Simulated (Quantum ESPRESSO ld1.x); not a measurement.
Cf1.6+, 96.4 electrons, occupied as [Hg] 5f10 6p(up 3, down 2.4) 7s1 (fractional occupations, a model configuration). Method: scalar-relativistic Kohn-Sham, LDA (Slater exchange, Perdew-Wang correlation), spin-polarised, spherical densities, point nucleus; open shells are filled with parallel spins first; computed with ld1.x of Quantum ESPRESSO 7.5.

Radial electron density D(r) = 4 pi r^2 rho(r):

```
   r/bohr * D(r) (the largest magnitude, 195, reaches the edge; | marks zero)
 0.001545 |              *
  0.00211 |                   *
 0.002906 |                          *
  0.00397 |                                *
 0.005467 |                                      *
 0.007469 |                                        *
  0.01029 |                                      *
  0.01405 |                                   *
   0.0192 |                                    *
  0.02644 |                                              *
  0.03612 |                                                      *
  0.04974 |                                                  *
  0.06795 |                                           *
  0.09358 |                                                  *
   0.1278 |                                                 *
   0.1747 |                                  *
   0.2405 |                                      *
   0.3286 |                                *
   0.4525 |               *
   0.6182 |             *
   0.8513 |         *
    1.163 |    *
    1.589 |  *
    2.188 |*
    2.989 *
    4.117 *
    5.624 *
    7.745 *
```

D(r) has 4 maxima, at r = 0.00747, 0.0385, 0.109, 0.265 bohr, and minima at 0.0156, 0.0680, 0.189 bohr, inside which lie 1.82, 10.73, 30.15 electrons.

Cost: the calculation behind this needed 1.2 s of wall time on one thread (processor not recorded).
